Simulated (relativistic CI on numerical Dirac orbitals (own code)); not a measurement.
Calculated levels, Bh62+

Method of calculation: Dirac-Coulomb-Breit CI, separate exchange-only KLI orbitals for each configuration, QED by a radiative potential, unscaled Slater integrals (own radial code, finite nucleus).

Configurations in the expansion (outside the closed core [Ar] 3d10): 4s2.4p6.4d9, 4s2.4p6.4d8.4f, 4s2.4p5.4d10, 4s2.4p5.4d9.4f, 4s.4p6.4d10, 4s.4p6.4d9.4f, 4s2.4p6.4d8.5s, 4s2.4p6.4d7.4f.5s, 4s2.4p6.4d8.5p, 4s2.4p5.4d9.5s, 4s2.4p6.4d8.5f, 4s2.4p6.4d7.5s.5p, 4p6.4d10.4f, 4s2.4p5.4d9.5d, 4s2.4p6.4d8.6p, 4p6.4d10.5p, 4p6.4d9.4f2, 4p6.4d8.4f3, 4p5.4d10.4f2, 4p5.4d9.4f3, 4p6.4d8.4f2.5s, 4s2.4p6.4d7.5s2, 4s2.4p6.4d6.4f.5s2, 4s2.4p5.4d7.4f.5s2, 4s.4p6.4d7.4f.5s2, 4p6.4d10.5s, 4p5.4d10.4f.5s. Double excitations out of closed p, d and f shells are left out; levels of such configurations are missing from the list, as are those of other unlisted configurations, and high levels can miss mixing partners. These lack a partner that the ground configuration has and come out too high: 4s2.4p6.4d8.5p, 4s2.4p5.4d9.5s, 4s2.4p6.4d8.5f, 4s2.4p5.4d9.5d, 4s2.4p6.4d8.6p.

The lowest level is 4s2.4p6.4d9 2D_5/2, with 100 % of that term; Hund's rules for 4s2.4p6.4d9 give 2D with J = 5/2, in agreement.

```csv
No.,Configuration,Term,J,E (eV),%,Landé g,jj configuration (%)
1,4s2.4p6.4d9,2D,5/2,0.000,100,1.189,4d5/2^5 (100)
2,4s2.4p6.4d9,2D,3/2,120.159,100,0.788,4d3/2^3 4d5/2^6 (100)
3,4s2.4p6.4d8.4f,2F°,5/2,350.958,29,1.132,4d5/2^4 4f5/2 (100)
4,4s2.4p6.4d8.4f,4P°,3/2,353.673,35,1.475,4d5/2^4 4f5/2 (99)
5,4s2.4p6.4d8.4f,4F°,7/2,354.886,38,1.131,4d5/2^4 4f5/2 (96)
6,4s2.4p6.4d8.4f,2I°,13/2,357.689,46,1.060,4d5/2^4 4f5/2 (100)
7,4s2.4p6.4d8.4f,4G°,9/2,359.789,32,1.088,4d5/2^4 4f5/2 (99)
8,4s2.4p6.4d8.4f,2F°,5/2,360.641,38,1.081,4d5/2^4 4f5/2 (96)
9,4s2.4p6.4d8.4f,4H°,11/2,362.087,35,1.085,4d5/2^4 4f5/2 (99)
10,4s2.4p6.4d8.4f,2G°,7/2,365.913,34,1.058,4d5/2^4 4f5/2 (98)
11,4s2.4p6.4d8.4f,2D°,3/2,367.021,47,0.903,4d5/2^4 4f5/2 (98)
12,4s2.4p6.4d8.4f,2H°,9/2,370.116,37,1.024,4d5/2^4 4f5/2 (99)
13,4s2.4p6.4d8.4f,2P°,1/2,371.092,50,0.404,4d5/2^4 4f5/2 (100)
14,4s2.4p6.4d8.4f,2F°,5/2,382.849,54,0.880,4d5/2^4 4f5/2 (97)
15,4s2.4p6.4d8.4f,4I°,15/2,391.181,82,1.166,4d5/2^4 4f7/2 (100)
16,4s2.4p6.4d8.4f,2P°,1/2,392.024,46,1.296,4d5/2^4 4f7/2 (100)
17,4s2.4p6.4d8.4f,2G°,9/2,392.753,53,1.156,4d5/2^4 4f7/2 (99)
18,4s2.4p6.4d8.4f,4H°,13/2,395.229,68,1.169,4d5/2^4 4f7/2 (100)
19,4s2.4p6.4d8.4f,2F°,7/2,398.623,50,1.149,4d5/2^4 4f7/2 (98)
20,4s2.4p6.4d8.4f,2H°,11/2,399.091,47,1.155,4d5/2^4 4f7/2 (99)
21,4s2.4p6.4d8.4f,2P°,3/2,401.434,37,1.202,4d5/2^4 4f7/2 (83)
22,4s2.4p6.4d8.4f,2G°,9/2,405.852,46,1.154,4d5/2^4 4f7/2 (99)
23,4s2.4p6.4d8.4f,2D°,5/2,409.374,48,1.126,4d5/2^4 4f7/2 (97)
24,4s2.4p6.4d8.4f,4G°,11/2,409.751,50,1.157,4d5/2^4 4f7/2 (100)
25,4s2.4p6.4d8.4f,2D°,3/2,413.426,38,1.156,4d5/2^4 4f7/2 (97)
26,4s2.4p6.4d8.4f,2F°,7/2,421.621,53,1.142,4d5/2^4 4f7/2 (99)
27,4s2.4p6.4d8.4f,2F°,5/2,423.217,27,1.137,4d5/2^4 4f7/2 (82)
28,4s2.4p6.4d8.4f,2F°,7/2,423.280,26,1.097,4d5/2^4 4f7/2 (79)
29,4s2.4p5.4d10,2P°,3/2,442.402,62,1.346,4p3/2^3 (62)
30,4s2.4p6.4d8.4f,4F°,3/2,467.560,75,0.557,4d3/2^3 4d5/2^5 4f5/2 (98)
```

Energies count from the lowest computed level; ° marks odd parity. Filled j subshells are mostly left out of the jj labels.

The mean weight of the leading LS term, summed over parents, in these 30 levels is 49 %, and that of the leading jj configuration (from the same eigenvectors) 96 %, so jj coupling describes them better and the LS labels are nominal.

At this charge energies of transitions that change n are usually good to better than 1 %, and those within a shell (Δn = 0) to a few per cent.

LS names give the leading component of a level, which can be under half, so a name can repeat, a term be missing and a line seem to break the LS rules.

The run behind this took 11 s on one thread of Arm Neoverse V1. The host was shared with other jobs, which can slow a run.
